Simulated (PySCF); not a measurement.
Unknown compound

The spectra below were simulated for a compound C7H6FNSi.

¹H NMR (600 MHz, computed): δ 7.82 (m, 1H), 7.30 (m, 1H), 6.79 (d, 1H), 5.19 (t, 1H), 4.69 (d, 2H).

¹³C{¹H} NMR (computed): δ 168.2 (C), 157.1 (CH), 150.7 (CH), 147.5 (CH), 131.2 (C), 124.1 (C), 99.3 (CH).

Theoretical values (PySCF): geometry from GFN2-xTB, shielding tensors at PBE0/pcSseg-1 (GIAO). Non-relativistic, one averaged value for each set of equivalent atoms, single conformer, gas phase.

References, each an isolated molecule treated in the same way: ¹H (σref 31.72), ¹³C (σref 186.93) against TMS.

Question: Which candidate is it?
A. N#C/C=C1C=C/C(=C/F)[SiH2]/1
B. N#C[SiH2]/C=C1C=CC/1=C/F
C. C=C[SiH2]/C(F)=C/C#CC#N
D. N#C[SiH2]c1ccc(F)cc1
E. N#C[SiH2]/C=C1C=CC/1=C\F
F. N#C/C=C1C=C/C(=C\F)[SiH2]/1

Answer: E. 

1. The formula gives 6 degrees of unsaturation (1 ring in the answer).
2. 7 carbon signals for 7 carbons: no two carbons are equivalent.
3. Carbon types of the structure: 3 × C, 4 × CH, leaving 2 H on heteroatoms.
4. δC 168.2, 131.2: fully substituted alkene carbon.
5. δC 157.1, 150.7, 147.5, 99.3: alkene CH.
6. δC 124.1: nitrile carbon; this is the usual window of a C≡N carbon, which has no attached hydrogen.
7. δH 7.82, 7.30, 6.79, 5.19: hydrogen on an alkene CH; a vinylic proton, deshielded by the sp2 carbon and the C=C anisotropy.
8. δH 4.69: hydrogen on a silicon bonded to 2 C.

The others: N#C/C=C1C=C/C(=C/F)[SiH2]/1 has carbons computed at 170.0, 168.5, 149.8, 145.2, 125.1, 125.1, 109.9; N#C[SiH2]c1ccc(F)cc1 would give 5 carbon signals, not 7; C=C[SiH2]/C(F)=C/C#CC#N has carbons computed at 199.4, 149.7, 135.2, 111.5, 106.8, 83.5, 76.8, with a different DEPT pattern; N#C/C=C1C=C/C(=C\F)[SiH2]/1 has carbons computed at 170.2, 162.2, 148.8, 144.7, 125.2, 119.8, 110.9; N#C[SiH2]/C=C1C=CC/1=C/F has carbons computed at 162.7, 152.8, 152.6, 144.1, 132.5, 125.4, 108.5.

Splittings by ¹⁹F in the carbon and heteronuclear signals aren't shown, as no couplings were computed. Shifts are as computed. Against solution values, carbons near 30 ppm lie about +3 ppm off and those near 130 ppm about +5 ppm. Of 1309 compounds with measured shifts, 239 miss one by over three times the rms of a fit or turn the order of signals round; such compounds aren't used in these exercises. Multiplicities follow the n + 1 count of equivalent neighbours, as no J values were calculated; m marks all less simple cases, F and P coupling included.

Run times: 6 timed runs behind this (PBE0/pcSseg-1 NMR shielding; inputs of 16 atoms) took 55 to 86 s of wall time each (median 73 s), on one thread of Arm Neoverse N1 or Intel Xeon at 2.7 GHz. The hosts were shared with other jobs.
